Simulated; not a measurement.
Several settings on one geometry of V₂C₂ (that of the charge 0 singlet, PBE0-D4/def2-SVP). The program on 4 threads of Arm Neoverse V1 on a shared host; times are rough.

```tsv
atom	x (Å)	y (Å)	z (Å)
V1	1.692	0.099	-0.017
V2	-1.692	-0.099	0.017
C3	0.027	-0.344	0.631
C4	-0.027	0.345	-0.631
```

Totals from different functionals, basis sets or treatments of relativity can't be compared as stabilities.

The 6-31G sets use Cartesian d functions.

At PBE0-D4/def2-SVP a triplet lies 3.15 eV below the restricted singlet of charge 0, at its own geometry.

(1) Give the basis size and estimate the energy, ⟨S²⟩, dipole and time of these runs.

| run | method | charge | state | further keys |
| --- | --- | --- | --- | --- |
| 1 | RKS PBE0/def2-SVPD | 0 | singlet | scf: {omitted_lower_state_checks: [starts]}; forces asked |
| 2 | RKS B97M-V/aug-cc-pVDZ | 0 | singlet | scf: {omitted_lower_state_checks: [starts]}; forces asked |
| 3 | RKS ωB97/6-31G* | 0 | singlet | final_grid: {core_spheres: 8, valence_spheres: 7, degree: 23}; scf: {lower_state_search: full}; forces asked |

Answers

(1) 
| run | functions | energy (Eh) | ⟨S²⟩ | dipole (D) | wall time |
| --- | --- | --- | --- | --- | --- |
| 1 | 108 | -1963.0720 | – | 0.00 | 7 s |
| 2 | 164 | -1963.5145 | – | 0.00 | 58 s |
| 3 | 102 | -1963.6992 | – | 1.83 | 40 s |

The restricted singlet is unstable towards broken spin symmetry at other levels; at RKS PBE0/def2-SVPD, RKS B97M-V/aug-cc-pVDZ, RKS ωB97/6-31G* this wasn't settled.
